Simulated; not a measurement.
Cost against result

Saddle point of C$_{4}$H$_{13}$AlO, singlet (C₃H₉Al ([CH3][Al]([CH3])[CH3]) + CH₄O ([CH3][OH]) → C₃H₉AlO ([CH3][O][Al]([CH3])[CH3]) + CH₄; bonds formed: C2–H5; dative contacts that become bonds: Al1–O6; bonds broken: Al1–C2, H5–O6), PBE0-D4/def2-TZVP structure:

Al1  (-0.240, 0.479, -0.220)
C2  (1.792, 0.618, 0.445)
C3  (-0.504, 1.558, -1.824)
C4  (-1.479, 0.503, 1.297)
H5  (1.190, -0.617, -0.102)
O6  (0.341, -1.266, -0.614)
C7  (-0.037, -2.442, 0.071)
H8  (2.208, 0.145, 1.339)
H9  (2.596, 0.783, -0.276)
H10  (1.489, 1.621, 0.784)
H11  (-1.454, 1.316, -2.312)
H12  (0.289, 1.403, -2.562)
H13  (-0.533, 2.629, -1.595)
H14  (-2.458, 0.099, 1.020)
H15  (-1.654, 1.526, 1.648)
H16  (-1.121, -0.074, 2.155)
H17  (-1.076, -2.686, -0.163)
H18  (0.051, -2.324, 1.157)
H19  (0.598, -3.271, -0.248)
(Å)

Barriers are electronic and count from the start structure reached by relaxing down the imaginary mode.

Computed with an electronic-structure code (basis: as named in each row); correlated methods freeze the cores. B3LYP uses VWN-RPA correlation. Extrapolation: Hartree–Fock as exp(−7.88 √X), correlation as X^−2.97.

Times are rough, for one single point on 4 threads of a shared host (AMD EPYC 7R13), with one NVIDIA H100 (or a share of it) where marked.

The estimate by CCSD(T) at an estimated basis limit (MP2 extrapolated from triple and quadruple zeta, plus CCSD(T) − MP2 in triple zeta) is 0.773 eV.

| method | basis | time (s) | barrier (eV) | method less estimate |
| --- | --- | --- | --- | --- |
| HF | STO-3G | under 1 | 1.989 | 1.216 |
| PBE-D4 | STO-3G | under 1 | 0.629 | -0.144 |
| SPW92 | def2-SVP | 1 | 0.257 | -0.516 |
| B3LYP-D4 | 6-31G | 1 | 0.852 | 0.079 |
| BLYP-D4 | def2-TZVPP | 2 (H100) | 0.595 | -0.178 |
| PBE0-D4 | def2-TZVPP | 2 (H100) | 0.624 | -0.149 |
| B3LYP-D4 | def2-TZVPP | 2 (H100) | 0.694 | -0.079 |
| PBE-D4 | def2-SVP | 2 | 0.451 | -0.321 |
| PBE-D4 | def2-TZVPP | 2 (H100) | 0.486 | -0.287 |
| r2SCAN-D4 | def2-TZVPP | 2 (H100) | 0.563 | -0.210 |
| r2SCAN0-D4 | def2-TZVPP | 2 (H100) | 0.668 | -0.105 |
| PBE0-D4 | def2-SVP | 2 | 0.616 | -0.157 |
| BHLYP-D4 | def2-TZVPP | 2 (H100) | 0.864 | 0.091 |
| B97M-V | def2-TZVPP | 2 (H100) | 0.737 | -0.036 |
| SPW92 | def2-TZVPP | 2 (H100) | 0.305 | -0.468 |
| B2PLYP | def2-TZVPP | 2 (H100) | 0.722 | -0.051 |
| PBE-QIDH | def2-TZVPP | 2 (H100) | 0.709 | -0.064 |
| CAM-B3LYP-D4 | def2-TZVPP | 2 (H100) | 0.722 | -0.051 |
| wB97M-V | def2-TZVPP | 3 (H100) | 0.743 | -0.030 |
| RPA on PBE | def2-TZVPP | 3 (H100) | 0.775 | 0.002 |
| wB97X-V | def2-TZVPP | 3 (H100) | 0.744 | -0.029 |
| MP2 | def2-QZVPP | 4 (H100) | 0.690 | -0.083 |
| CCSD(T) | def2-TZVPP | 6 (H100) | 0.778 | 0.005 |
| wB97M-V | def2-SVP | 6 | 0.717 | -0.056 |
| CCSD(T) | def2-SVP | 27 | 0.855 | 0.082 |

All methods are single points on the PBE0-D4 structures.

No T1 diagnostic of these runs exceeds 0.011.

The step is the kind of ligand exchange by which a precursor binds to a hydroxyl group, or is hydrolysed, in atomic layer deposition of oxides.

Labels in which every atom is bracketed show which atoms are joined, not bond orders.
